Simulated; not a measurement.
V III, configuration [Ar] 3d3. All-electron calculation, scalar-relativistic Kohn-Sham, SOGGA, spin-unpolarised, spherical densities, finite nucleus; Fermi nuclear charge, rms radius 3.6002 fm. Program: a radial shooting solver on a logarithmic mesh with Libxc functionals.

Unscreened Slater integrals over Kohn-Sham orbitals (cm^-1). Empty in this configuration: 4s.

\begin{tabular}{lr}
integral & value \\ \hline
F0(3d,3d) & 154370 \\
F2(3d,3d) & 70671 \\
F4(3d,3d) & 43820 \\
F0(3d,3p) & 171890 \\
F2(3d,3p) & 80376 \\
G1(3d,3p) & 100210 \\
G3(3d,3p) & 60181 \\
F0(3d,3s) & 176600 \\
G2(3d,3s) & 75539 \\
F0(3d,2p) & 218300 \\
F2(3d,2p) & 36788 \\
G1(3d,2p) & 25545 \\
G3(3d,2p) & 14458 \\
F0(3d,4s) & 86562 \\
G2(3d,4s) & 13395 \\
F0(3p,3p) & 195310 \\
F2(3p,3p) & 97826 \\
F0(3p,3s) & 201440 \\
G1(3p,3s) & 133690 \\
F0(3p,2p) & 266040 \\
F2(3p,2p) & 51207 \\
G0(3p,2p) & 20018 \\
G2(3p,2p) & 20778 \\
F0(3p,4s) & 89472 \\
G1(3p,4s) & 6453.3 \\
F0(3s,3s) & 208220 \\
F0(3s,2p) & 277270 \\
G1(3s,2p) & 22366 \\
F0(3s,4s) & 90062 \\
G0(3s,4s) & 4548.6 \\
F0(2p,2p) & 731800 \\
F2(2p,2p) & 343440 \\
F0(2p,4s) & 97027 \\
G1(2p,4s) & 2367.8 \\
F0(4s,4s) & 70292 \\
\end{tabular}

Derived for the open shells (J is the average intra-shell exchange parameter used in DFT+U). 3d: Racah B = F2/49 - 5 F4/441 = 945.4 cm^-1, C = 35 F4/441 = 3478 cm^-1, C/B = 3.68, F4/F2 = 0.620, J = (F2 + F4)/14 = 8178 cm^-1.

Run time: the calculation behind this took 0.11 s of wall time on one thread (processor not recorded).
